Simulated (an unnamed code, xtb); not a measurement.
System: TaH₂, net charge 0, quartet state. SMILES: [TaH2]

Atoms: Ta1, H2, H3. Bonds: Ta1-H2, Ta1-H3.

Optimised bond lengths (Å) and angles (degrees) at several levels: GFN-FF with xtb; GFN1-xTB with xtb; GFN2-xTB with xtb; SVWN5/def2-TZVP with the unnamed code; MP2/def2-TZVP with the unnamed code.

| coordinate | GFN-FF | GFN1-xTB | GFN2-xTB | SVWN5/def2-TZVP | MP2/def2-TZVP |
|---|---|---|---|---|---|
| Ta1-H2 | 1.619 | (withheld) | 1.783 | 1.769 | 1.807 |
| H2-Ta1-H3 | 179.7 | (withheld) | 179.9 | 114.2 | 126.8 |

**Question.** Some entries are withheld; supply them.

**Answer.** 
- Ta1-H2, GFN1-xTB: 1.695
- H2-Ta1-H3, GFN1-xTB: 103.5
